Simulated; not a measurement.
Species: Md+. Configuration: [Rn] 5f12 7s2 (not the ground configuration). All-electron calculation, scalar-relativistic Kohn-Sham, PBE, spin-polarised, spherical densities, finite nucleus; open shells are filled with parallel spins first (spin-orbit coupling, left out, can overturn this in heavy ions); Fermi nuclear charge, rms radius 5.89 fm (estimated from 0.836 A^(1/3) + 0.57 fm). Program: a radial shooting solver on a logarithmic mesh with Libxc functionals.

Unscreened Slater integrals over Kohn-Sham orbitals (hartree). They are taken over the spin-up orbitals.

integral      value
F0(7s,7s)   0.27727
F0(7s,5f)   0.35187
G3(7s,5f)  0.017897
F0(7s,6p)   0.33895
G1(7s,6p)  0.036338
F0(5f,5f)   0.87981
F2(5f,5f)   0.43544
F4(5f,5f)   0.28435
F6(5f,5f)   0.20887
F0(5f,6p)   0.67075
F2(5f,6p)   0.28623
G2(5f,6p)   0.17779
G4(5f,6p)   0.13222
F0(6p,6p)   0.58489
F2(6p,6p)   0.31909

Derived for the open shells (J is the average intra-shell exchange parameter used in DFT+U). 5f: F4/F2 = 0.653, F6/F2 = 0.480, J = (286 F2 + 195 F4 + 250 F6)/6435 = 0.03608 hartree.

Cost: the calculation behind this took 0.39 s of wall time on one thread (processor not recorded).
